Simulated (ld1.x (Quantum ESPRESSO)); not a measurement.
Cs (Z = 55): PAW pseudisation with LDA (PZ), scalar-relativistic reference atom.

ld1.x (Quantum ESPRESSO) 7.5 input, shortened:

```
&input
   title='Cs', zed=55., rel=1, dft='PZ', iswitch=3,
   config='[Xe] 5d0 6s0 6p0'
 /
 &inputp
   pseudotype=3, lpaw=.true., tm=.true., lloc=-1, rcloc=2.95,
   nlcc=.true., new_core_ps=.true., rcore=2.95,
   which_augfun='PSQ', rmatch_augfun=2.05
 /
6
5S  1  0   2.00   0.00  2.50  3.25  0.0
6S  2  0   0.00   0.00  2.50  3.25  0.0
5P  2  1   6.00   0.00  2.80  3.60  0.0
6P  3  1   0.00   0.00  2.80  3.60  0.0
5D  3  2   0.00   0.00  3.75  4.50  0.0
5D  3  2   0.00   3.70  3.75  4.50  0.0
 &test
   configts(1)='5s2 5p6 5d0 6s0 6p0'
 /
```

All-electron outer shells of the reference configuration (LDA (PZ), scalar-relativistic, ld1.x):

```tsv
shell	level (eV)	outermost node (bohr)	outermost maximum (bohr)
4d	-79.57	0.33	0.72
5s	-32.18	0.82	1.54
5p	-18.83	0.89	1.76
6s	-5.65	2.08	4.08
5d	-4.47	1.05	2.84
6p	-3.34	2.51	5.23
```

(1) Does the generator finish with these settings?

Answers

(1) No. ld1.x (Quantum ESPRESSO) 7.5 stopped with "new_paw_hamiltonian: negative rho": the spherical valence density built from the smooth waves and the augmentation charge turned negative at some radius.

Timing: the run behind this lasted 0.18 s of wall time on one thread (processor not recorded).
